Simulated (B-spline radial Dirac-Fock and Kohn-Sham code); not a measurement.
## Scattering functions of Fm⁷⁷⁺

System: fermium as Fm⁷⁷⁺, [Ar] 3d5.

Input of the calculation (task.json; shells as n, l, electrons):

```json
{"items": [{
  "Z": 100,
  "q": 77,
  "cfg": [[1, 0, 2], [2, 0, 2], [2, 1, 6], [3, 0, 2], [3, 1, 6], [3, 2, 5]],
  "A": 257,
  "rrms": 5.8852,
  "do": ["scatter"],
  "s": [0.0, 0.05, 0.06, 0.07, 0.09, 0.11, 0.13, 0.16, 0.2, 0.24, 0.3, 0.37, 0.45, 0.56, 0.68, 0.84, 1.03, 1.27, 1.55, 1.91, 2.35, 2.88, 3.54],
  "pz": [0, 0.1, 0.2, 0.3, 0.4, 0.5, 0.6, 0.8, 1.0, 1.2, 1.4, 1.6, 1.8, 2.0, 2.5, 3.0, 4.0, 5.0, 7.0, 10.0, 15.0, 20.0, 30.0, 40.0, 60.0, 100.0],
  "hv_scatter": [1000, 2000, 5000, 20000, 30000, 50000, 200000, 500000]
}]}
```

Launch: `python xray_run.py task.json out`

Method: relativistic Hartree-Fock (Dirac-Fock) wave functions, averaged over the configuration. Computed with a radial atomic solver. f₀ is the Fourier transform of the spherical electron density, S the Waller-Hartree incoherent function, and s = sin θ/λ. The electron scattering factor follows from the Mott-Bethe formula f_e = 0.023934 Å⁻¹·(Z − f₀)/s².

```
s (Å⁻¹)      f₀       S  f_e (Å)
      0  23.000   0.000        –
   0.05  22.995   0.004  737.212
   0.06  22.993   0.006  511.966
   0.07  22.991   0.009  376.150
   0.09  22.985   0.014  227.565
   0.11  22.977   0.021  152.352
   0.13  22.969   0.030  109.093
   0.16  22.952   0.045   72.034
    0.2  22.926   0.070   46.117
   0.24  22.893   0.101   32.040
    0.3  22.833   0.158   20.521
   0.37  22.747   0.239   13.506
   0.45  22.627   0.352    9.145
   0.56  22.426   0.540    5.920
   0.68  22.161   0.787    4.029
   0.84  21.737   1.178    2.655
   1.03  21.140   1.722    1.779
   1.27  20.258   2.511    1.183
   1.55  19.090   3.531    0.806
   1.91  17.447   4.923    0.542
   2.35  15.369   6.626    0.367
   2.88  12.983   8.539    0.251
   3.54  10.462  10.594    0.171
```

f₀ starts at the number of electrons, 23, and has fallen to half at s ≈ 3.27 Å⁻¹. The sum of ⟨r²⟩ over the electrons is 0.2529 bohr². For an ion f_e diverges as s goes to zero, because of the net charge.
